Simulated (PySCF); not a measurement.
C$_{3}$H$_{5}$, doublet, at a GFN2-xTB geometry.

Input for PySCF:
```python
from pyscf import gto, scf, dft

mol = gto.Mole()
mol.atom = '''
    C     1.219304   -0.012559   -0.151920
    C    -0.050356    0.420887    0.136223
    H     1.396419   -1.020277   -0.484940
    H     2.071795    0.634233   -0.055479
    H    -0.172892    1.445064    0.467704
    C    -1.174911   -0.358483    0.031830
    H    -2.150568    0.024173    0.268577
    H    -1.108971   -1.382263   -0.292658
'''
mol.basis = 'def2-svp'
mol.charge = 0
mol.spin = 1
mol.verbose = 4
mol.build()

mf = dft.UKS(mol)
mf.xc = 'b3lyp'
mf.kernel()
```

### Question
Predict the Mulliken (on the basis functions themselves) charges in atom order from B3LYP/def2-SVP run with PySCF.

### Answer
C1 -0.01, C2 -0.04, H3 0.01, H4 0.02, H5 -0.01, C6 -0.01, H7 0.02, H8 0.01

### Question
Predict the total energy from B3LYP/def2-SVP.

### Answer
-117.175584 Ha

These values belong to the state on which the SCF converged, which isn't shown to be the lowest.
